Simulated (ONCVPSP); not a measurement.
hafnium (Hf) ONCV: all-electron and pseudo phase curves

```
Element                 : Hf
Generator               : ONCVPSP 4.0.1
Type                    : optimised norm-conserving Vanderbilt (ONCV)
Functional              : PBE
Relativity              : scalar-relativistic
Frozen core             : [Kr] 4d10 4f14
Valence charge          : 12
Reference configuration : 5s2 5p6 5d2 6s1.5 6p0.5
Partial waves           : 5s+6s: rc 1.70 bohr, ncon 4, nbas 8, qcut 8.7 1/bohr, 2 projectors; 5p+6p: rc 1.95 bohr, ncon 4, nbas 8, qcut 8.8 1/bohr, 2 projectors; 5d: rc 3.00 bohr, ncon 3, nbas 8, qcut 4.4 1/bohr, 1 projector; f scattering state at 0.09 Ha: rc 3.15 bohr, ncon 3, nbas 6, qcut 3.2 1/bohr, 2 projectors, debl 2.7 Ha
Local potential         : polynomial inside 1.55 bohr (lpopt 5, dvloc0 4 Ha)
Core correction         : Teter function, fcfact 1.5, rcfact 1.25
```

The phase is arctan(r·R′/R) of the radial function R(r), unwrapped; energies in Ha, scanned from -4 to 5 Ha. A pole is an energy at which the radial function vanishes at the test radius. The pseudo phase is shifted by a multiple of π to meet the all-electron one at the reference energy, and phase errors are pseudo minus all-electron; the curves can meet again beyond the range given. Levels narrower than the energy grid can be missing from the lists of poles. Where the grid stepped over a known ghost or core level, its pole and its step of π were put in at the level’s energy.

Question: For each channel, where are the poles, and over which energies does the pseudopotential scatter like the atom?

Answer:

```csv
channel,radius (bohr),reference energy (Ha),"poles, all-electron","poles, pseudo",unbroken range about the reference energy with phases within 0.05 rad,phase error 1 Ha above the reference energy (rad)
s,1.73,-0.20,-1.93,-1.93,the whole range,+0.000
p,1.98,-0.06,-0.87,-0.87,the whole range,-0.000
d,3.05,-0.12,"0.10, 2.37","0.10, 2.63",below 0.5,+0.454
f,3.20,0.09,"-0.65, 1.35, 3.65","1.34, 3.74",-0.6 to 2.2,-0.004
```

Phases in the d channel:

```json
{"E (Ha)": "-3.98", "all-electron": "1.438", "pseudo": "1.438"}
{"E (Ha)": "-3.50", "all-electron": "1.428", "pseudo": "1.428"}
{"E (Ha)": "-3.02", "all-electron": "1.415", "pseudo": "1.415"}
{"E (Ha)": "-2.54", "all-electron": "1.398", "pseudo": "1.398"}
{"E (Ha)": "-2.06", "all-electron": "1.374", "pseudo": "1.374"}
{"E (Ha)": "-1.58", "all-electron": "1.337", "pseudo": "1.337"}
{"E (Ha)": "-1.10", "all-electron": "1.269", "pseudo": "1.270"}
{"E (Ha)": "-0.62", "all-electron": "1.069", "pseudo": "1.073"}
{"E (Ha)": "-0.14", "all-electron": "-1.061", "pseudo": "-1.061"}
{"E (Ha)": "0.34", "all-electron": "-1.784", "pseudo": "-1.765"}
{"E (Ha)": "0.82", "all-electron": "-2.778", "pseudo": "-2.439"}
{"E (Ha)": "1.30", "all-electron": "-4.368", "pseudo": "-4.220"}
{"E (Ha)": "1.78", "all-electron": "-4.599", "pseudo": "-4.545"}
{"E (Ha)": "2.26", "all-electron": "-4.695", "pseudo": "-4.656"}
{"E (Ha)": "2.74", "all-electron": "-4.769", "pseudo": "-4.729"}
{"E (Ha)": "3.22", "all-electron": "-4.872", "pseudo": "-4.810"}
{"E (Ha)": "3.70", "all-electron": "-5.238", "pseudo": "-5.015"}
{"E (Ha)": "4.18", "all-electron": "-7.357", "pseudo": "-7.134"}
{"E (Ha)": "4.66", "all-electron": "-7.687", "pseudo": "-7.682"}
```

Cost: the ONCVPSP run behind this took 5.5 s on one thread (processor not recorded).
